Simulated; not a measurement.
Program: an electronic-structure code. Geometries: PBE0-D4/def2-TZVP. ΔE: electronic, gas phase. CCSD(T)/CBS is the MP2 limit (def2-TZVPP, def2-QZVPP) plus CCSD(T) − MP2 in def2-TZVPP, frozen cores. Functionals use def2-TZVPP. HSE06 is defined as in plane-wave codes. For Br outer-core shells are correlated without core-valence functions, which leaves a few kJ/mol of doubt a bond. Scalar relativity is left out up to krypton. Each species was taken in one conformer, which may not be the lowest. Close contacts that the SMILES don't draw, and that count in the energies: Br···B 2.40 Å in `B[SiH](Br)N=C`.

Reaction (cleavage of the B–Si bond): `B[SiH](Br)N=C` + `C=C(S)Cl` → `BSC(=C)Cl` + `C=N[SiH2]Br`

`B[SiH](Br)N=C`:

Z-matrix (Å, degrees):
```
B
Br 1 2.405
Si 1 1.949 2 64.2
H 1 1.193 2 103.4 3 -115.4
H 1 1.192 2 103.5 3 116.5
N 3 1.704 1 123.4 2 -104.9
H 3 1.478 1 126.6 2 94.8
C 6 1.255 3 133.8 1 79.2
H 8 1.095 6 120.3 3 -176.1
H 8 1.099 6 123.5 3 4.0
```

`C=C(S)Cl`:

Z-matrix (Å, degrees):
```
C
C 1 1.326
H 1 1.082 2 120.0
H 1 1.082 2 121.1 3 -179.5
S 2 1.752 1 122.4 3 7.3
Cl 2 1.730 1 121.0 3 -177.2
H 5 1.343 2 96.4 1 -144.9
```

`BSC(=C)Cl`:

Cartesian coordinates in Å:
```
B -0.463 1.244 1.687
S -0.538 -0.347 0.951
C 0.226 -0.311 -0.643
C 0.256 -1.421 -1.368
Cl 0.918 1.147 -1.228
H -0.966 1.276 2.767
H 0.037 2.183 1.163
H -0.186 -2.332 -0.982
H 0.716 -1.440 -2.346
```

`C=N[SiH2]Br`:

Cartesian coordinates in Å:
```
C -1.199 -0.667 0.712
N -0.842 0.272 -0.048
Si 0.780 0.431 -0.645
Br 1.639 2.290 0.193
H -0.529 -1.464 1.072
H -2.236 -0.728 1.059
H 1.656 -0.698 -0.228
H 0.732 0.564 -2.116
```

CCSD(T)/CBS gives -26.2 kcal/mol.

(1) Another level gave -23.3 kcal/mol. Which?
A. LDA (SPW92)/def2-TZVPP
B. BHLYP-D4/def2-TZVPP
C. r2SCANh/def2-TZVPP
D. HSE06-D4/def2-TZVPP

Largest T1 diagnostic among the species: 0.014.

Results:

(1) D. HSE06-D4 -23.3, r2SCANh -24.7, BHLYP-D4 -27.8, LDA (SPW92) -20.2 kcal/mol.

At CCSD(T), def2-SVP lies −2.0 kcal/mol from the extrapolated value and def2-TZVPP −0.0 kcal/mol. From PBE to PBE0 (25 % exact exchange), in def2-TZVPP and without D4, ΔE moves by −2.0 kcal/mol. Leaving LDA and LC-ωPBE aside and taking each functional with its dispersion term where it has one, the values, not all of them listed here, spread over 6.4 kcal/mol, from BHLYP-D4 to PBE-D4. LDA lies +1.5 kcal/mol from PBE without D4.

CCSD(T)/CBS has its own doubt, a few kJ/mol and more with outer-core shells, so smaller differences from it don't rank the levels.

Wall-clock times of runs on species here (7 to 10 atoms): LC-wPBE/def2-TZVPP single point (4 runs), 1.8 to 2.5 s each; PBE-D4/def2-TZVPP single point (4 runs), 1.6 to 2.7 s each; PBE0-D4/def2-TZVPP single point (4 runs), 1.9 to 3.4 s each; MP2/def2-QZVPP single point (4 runs), 11 to 22 s each; PBE0-D4/def2-TZVP relaxation (4 runs), 18 to 61 s each; PBE0-D4/def2-TZVP vibrational analysis (4 runs), 72 s to 2.3 min each. They ran on 2 to 4 threads of Arm Neoverse V2 or Intel Xeon Platinum 8259CL (where recorded). Some hosts were shared, and the program was a development build.
